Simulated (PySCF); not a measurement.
Two-component Hartree-Fock for Fm⁶³⁺ (fermium, charge +63)

Start: [Kr] 4d1; 4d5/2 filled at m_j = +5/2. Calculated with PySCF 2.14 in an even-tempered Gaussian basis (15 s from 12 bohr⁻², ratio 2.8; 14 p from 15 bohr⁻², ratio 2.8; 9 d from 15 bohr⁻², ratio 2.8; 3 f from 54 bohr⁻², ratio 3): generalised Hartree-Fock with the X2C-1e Hamiltonian and a Gaussian nucleus; one run each with spin-orbit coupling (SO) screened by Boettger's factors, then bare. This is a chosen level, not necessarily the ground level.

```csv
spinor shell,electrons,"ε, screened SO (eV)","ε, bare SO (eV)",weight of nominal j (bare SO),"rms radius, bare SO (bohr)"
1s1/2,2,-146616.0,-146608.9,1.000,0.0134
2s1/2,2,-31591.2,-31588.9,1.000,0.0542
2p1/2,2,-30667.1,-30795.1,1.000,0.0448
2p3/2,4,-24819.4,-24791.7,1.000,0.0557
3s1/2,2,-10955.5,-10954.7,1.000,0.138
3p1/2,2,-10548.0,-10578.3,1.000,0.129
3d3/2,4,-8500.3,-8520.1,1.000,0.128
3d5/2,6,-8222.0,-8210.0,1.000,0.134
4s1/2,2,-5153.0,-5152.7,1.000,0.288
4p1/2,2,-4971.9,-4982.0,1.000,0.279
4p3/2,4,-4495.2,-4492.8,1.000,0.307
4d5/2,1,-4148.9,-4144.7,1.000,0.300
```

Question: Where does 3p3/2 lie, and what is the 3p spin-orbit splitting (bare SO)?

Answer: At -9099.2 eV, 1479.2 eV above 3p1/2.

```tsv
quantity	screened SO	bare SO
E (hartree)	-31489.07556	-31496.86721
M_J	5/2	5/2
⟨J²⟩	8.750	8.750
⟨L²⟩	6.324	6.342
⟨S²⟩	1.074	1.092
```

Each row is a mean over spinors that exchange with the open shell spreads, by up to 21.242 eV (4p3/2).

Breit and QED terms are absent; they matter most for the inner s and p1/2 levels.

Densities and radii are taken from the X2C orbitals without a picture-change correction, which distorts them close to the nucleus.
